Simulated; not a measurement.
Values are calculated unless marked as measured or tabulated.
Task: The mean radii <r> (bohr) of the occupied orbitals of an atom or ion are listed with their occupations. Level of theory: Dirac Kohn-Sham, relativistic LDA (MacDonald-Vosko exchange, VWN5 correlation), spin-unpolarised, spherical densities, finite nucleus; Fermi nuclear charge, rms radius of each element as measured or else 0.836 A^(1/3) + 0.57 fm (a radial shooting solver on a logarithmic mesh with Libxc functionals).

| orbital | occ. | <r> |
|---|---|---|
| 1s1/2 | 1 | 0.01495 |

Name the element and its charge. Open shells, if any, fill j = l - 1/2 first.

Result: Z = 86, radon, charge +85: Rn85+ in 1s1. The 1s radius gives Z: for a bare nucleus <r> = (2 gamma + 1)/(2Z) with gamma = sqrt(1 - (Z/c)^2), 0.01487 bohr for Z = 86, and the self-interaction of the functional makes it slightly larger (0.01495 here). The occupations add up to 1, and the charge is Z minus that.

The run behind this took 0.03 s (wall time) on one thread (processor not recorded).
